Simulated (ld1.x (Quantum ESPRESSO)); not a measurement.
**Varying the TM semilocal potential for At (Z = 85)**

Base potential:

* Element: At
* Generator: ld1.x (Quantum ESPRESSO) 7.5
* Type: norm-conserving Troullier–Martins (semilocal form)
* Functional: PBE
* Relativity: scalar-relativistic
* Frozen core: [Xe] 4f14
* Valence charge: 17
* Reference configuration: 5d10 6s2 6p5
* Partial waves: 6s (bound): rc 1.60 bohr; 6p (bound): rc 2.30 bohr; 5d (bound): rc 1.10 bohr
* Local potential: the d channel
* Core correction: none

All-electron outer shells of the reference configuration (PBE, scalar-relativistic, ld1.x):

| shell | level (eV) | outermost node (bohr) | outermost maximum (bohr) |
| --- | --- | --- | --- |
| 5s | -186.52 | 0.43 | 0.74 |
| 5p | -116.83 | 0.46 | 0.82 |
| 5d | -39.62 | 0.49 | 0.97 |
| 6s | -19.37 | 0.93 | 1.70 |
| 6p | -6.67 | 1.07 | 2.19 |

Cutoffs, loose and tight: the cutoffs (Ry, on a coarse ladder) from which the occupation-weighted sum of valence levels, in a spherical-Bessel basis at the reference potential, stays within 10 and 1 mRy of its value at 400 Ry. They do not see the model core or the augmentation charge, which bear on the density cutoff. Test errors are all-electron minus pseudo excitation energies from the reference, over the configurations 5d10 6s2 6p4; 5d10 6s2 6p3; 5d10 6s2 6p2; 5d10 6s2 6p4.5; 5d9 6s2 6p6; 5d9 6s2 6p5; 5d10 6s2 6p5.3. A dash means not determined; rows that change the core or the reference have their own tests.

A semilocal file is local in each channel, so a ghost entry of none says nothing of the separable form that plane-wave codes build from it.

```csv
change,outcome,"cutoff, loose","cutoff, tight",bound ghosts,largest test error (meV)
base,generated,110 Ry,160 Ry,none,-181
core correction a·sin(br)/r model core inside 0.44 bohr,generated,110 Ry,160 Ry,none,-225
core correction a·sin(br)/r model core inside 0.58 bohr,generated,110 Ry,160 Ry,none,-225
core correction a·sin(br)/r model core inside 0.72 bohr,generated,110 Ry,160 Ry,none,-225
core correction a·sin(br)/r model core inside 0.82 bohr,generated,110 Ry,160 Ry,none,-226
core correction a·sin(br)/r model core inside 0.94 bohr,generated,110 Ry,160 Ry,none,-226
core correction a·sin(br)/r model core inside 1.04 bohr,generated,110 Ry,160 Ry,none,-225
core correction a·sin(br)/r model core inside 1.22 bohr,generated,110 Ry,160 Ry,none,-217
core correction a·sin(br)/r model core inside 1.30 bohr,generated,110 Ry,160 Ry,none,-212
```

Cost: 9 timed runs behind this needed 1.6 to 2.8 s of wall time each (median 1.6 s), on one thread (processor not recorded).
